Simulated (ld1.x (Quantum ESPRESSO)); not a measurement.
## At: ultrasoft pseudisation with PBE, fully relativistic reference atom.

The input file (ld1.x (Quantum ESPRESSO) 7.5):

```
&input
   title='At', zed=85., rel=2, dft='PBE', iswitch=3,
   config='[Xe] 4f14 5d10 6s2 6p5', rel_dist='average',
   nld=7, rlderiv=2.45, eminld=-16.0, emaxld=5.0, deld=0.04
 /
 &inputp
   pseudotype=3, tm=.true., lloc=-1, rcloc=0.70,
   nlcc=.false.,
   which_augfun='PSQ', rmatch_augfun_nc=.true.,
   file_pseudopw='At.UPF', file_wfcaegen='ae.wfc', file_wfcncgen='nc.wfc', file_beta='beta', file_chi='chi', file_wfcusgen='us.wfc'
 /
8
6S  1  0   2.00   0.00  1.45  1.60  0.0
6S  1  0   0.00   0.85  1.45  1.60  0.0
6P  2  1   5.00   0.00  2.00  2.25  0.0
6P  2  1   0.00   3.30  2.00  2.25  0.0
5D  3  2  10.00   0.00  1.25  1.70  0.0
5D  3  2   0.00  -1.00  1.25  1.70  0.0
4F  4  3  14.00   0.00  0.85  0.90  0.0
4F  4  3   0.00  -13.45  0.85  0.90  0.0
 &test
   configts(1)='4f14 5d10 6s2 6p5'
 /
```

Command:

```bash
ld1.x < At.in > At.out
```

Resulting log (shortened: banner, matrices, multipoles, cross overlaps and the repeated all-electron block are left out):

```
[... start of the log left out ...]
     Fully relativistic calculation: |psi|^2

     Wfc 6S LC norm =  0.99985023 SC norm =  0.00014747 missing  0.00000229

     Wfc 6P LC norm =  0.99990071 SC norm =  0.00009885 missing  0.00000043

     Wfc 6P LC norm =  0.99992765 SC norm =  0.00006660 missing  0.00000575

     Wfc 5D LC norm =  0.99955902 SC norm =  0.00044095 missing  0.00000003

     Wfc 5D LC norm =  0.99958498 SC norm =  0.00041476 missing  0.00000027

     Wfc 4F LC norm =  0.99818683 SC norm =  0.00181317 missing  0.00000000

     Wfc 4F LC norm =  0.99822418 SC norm =  0.00177582 missing  0.00000000
      Wfc-us  6S rcutus= 1.620  Estimated cut-off energy=    16.38 Ry
      Wfc-us  6S rcutus= 1.620  Estimated cut-off energy=    19.30 Ry
      Wfc-us  6P rcutus= 2.242  Estimated cut-off energy=    15.33 Ry
      Wfc-us  6P rcutus= 2.242  Estimated cut-off energy=    14.86 Ry
      Wfc-us  6P rcutus= 2.242  Estimated cut-off energy=    27.76 Ry
      Wfc-us  6P rcutus= 2.242  Estimated cut-off energy=    24.20 Ry
      Wfc-us  5D rcutus= 1.703  Estimated cut-off energy=    41.86 Ry
      Wfc-us  5D rcutus= 1.703  Estimated cut-off energy=    41.65 Ry
      Wfc-us  5D rcutus= 1.703  Estimated cut-off energy=    68.14 Ry
      Wfc-us  5D rcutus= 1.703  Estimated cut-off energy=    64.63 Ry
      Wfc-us  4F rcutus= 0.889  Estimated cut-off energy=   210.27 Ry
      Wfc-us  4F rcutus= 0.889  Estimated cut-off energy=   209.98 Ry
      Wfc-us  4F rcutus= 0.889  Estimated cut-off energy=   273.77 Ry
      l=   3 integral=    0.000170984 r(ikk)     1.007375812

 %%%%%%%%%%%%%%%%%%%%%%%%%%%%%%%%%%%%%%%%%%%%%%%%%%%%%%%%%%%%%%%%%%%%%%%%%%%%%%
     Error in routine compute_chi (1):
     chi too large beyond r_c
 %%%%%%%%%%%%%%%%%%%%%%%%%%%%%%%%%%%%%%%%%%%%%%%%%%%%%%%%%%%%%%%%%%%%%%%%%%%%%%

     stopping ...
```

The run stopped because the function χ = (ε − T − V_loc)φ does not vanish beyond the cutoff radius.

The run took about 0.15 s on one core of a shared server CPU.
